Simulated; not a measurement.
Reactions of Cl2F2H2Si2, SMILES `F[SiH](F)[SiH](Cl)Cl`.

Program: an electronic-structure code. Geometries: PBE0-D4/def2-TZVP. ΔE: electronic, gas phase. CCSD(T)/CBS is the MP2 limit (def2-TZVPP, def2-QZVPP) plus CCSD(T) − MP2 in def2-TZVPP, frozen cores. This one scheme is used for every species. Double bonds are as drawn, so ΔE can hold a change between cis and trans. Functionals use def2-TZVPP. B3LYP here is the variant with VWN-RPA as its local correlation; programs differ in this. Elements past krypton have def2 core potentials. For Ge, I outer-core shells are correlated without core-valence functions, which leaves a few kJ/mol of doubt a bond. Scalar relativity is left out up to krypton. Each species was taken in one conformer, which may not be the lowest.

```tsv
reaction	r2SCAN-D4 (kJ/mol)	B3LYP-D4 (kJ/mol)	ωB97X-V (kJ/mol)	CCSD(T)/CBS(def2) (kJ/mol)
`F[SiH](F)[SiH](Cl)Cl` + `N/C=C/[SiH3]` → `N[SiH](Cl)Cl` + `F[SiH](F)/C=C\[SiH3]`	-104	-106	-109	-122
`F[SiH](F)[SiH](Cl)Cl` + HCl → `Cl[SiH](Cl)Cl` + `F[SiH2]F`	-113	-108	-113	-116
`F[SiH](F)[SiH](Cl)Cl` + `C[SiH2]S[SiH3]` → `C[SiH2]S[SiH](Cl)Cl` + `F[SiH](F)[SiH3]`	-19	-18	-18	-18
`F[SiH](F)[SiH](Cl)Cl` + `[CH3][AlH][OH]` → `[CH3][AlH][O][SiH](F)F` + `Cl[SiH2]Cl`	-167	-166	-168	-174
`F[SiH](F)[SiH](Cl)Cl` + `C/C(Cl)=N\[SiH3]` → `F[Si](F)(Cl)[SiH](Cl)Cl` + `C/C=N\[SiH3]`	-125	-126	-128	-131
`F[SiH](F)[SiH](Cl)Cl` + `O[SiH](O)O` → `O[SiH](O)O[SiH](F)F` + `Cl[SiH2]Cl`	-157	-157	-157	-163
`F[SiH](F)[SiH](Cl)Cl` + `O[SiH3]` → `O[SiH2][SiH](Cl)Cl` + `F[SiH2]F`	-14	-12	-13	-15
`F[SiH](F)[SiH](Cl)Cl` + `OI` → `Cl[SiH](Cl)I` + `O[SiH](F)F`	-369	-354	-362	-375
`F[SiH](F)[SiH](Cl)Cl` + `BN[SiH2]C` → `BN[SiH](F)F` + `C[SiH2][SiH](Cl)Cl`	-45	-41	-43	-45
`F[SiH](F)[SiH](Cl)Cl` + `[NH2][GeH3]` → `F[SiH](F)[NH][GeH3]` + `Cl[SiH2]Cl`	-105	-104	-107	-112
```

Largest T1 diagnostic: 0.013, for `F[SiH](F)[SiH3]`.

Wall times of runs on species here (2 to 12 atoms): PBE0-D4/def2-TZVPP single point (28 runs), 0.2 to 5 s each on 2 to 4 threads, plus one NVIDIA H100 GPU for 4 of the runs; PBE0-D4/def2-TZVP vibrational analysis (23 runs), 1.5 s to 3.8 min each on 2 to 4 threads, plus one NVIDIA H100 GPU for one of the runs. They ran on various AMD EPYC, Arm Neoverse and Intel Xeon processors (where recorded). Some hosts and some GPUs were shared, and the program was a development build.
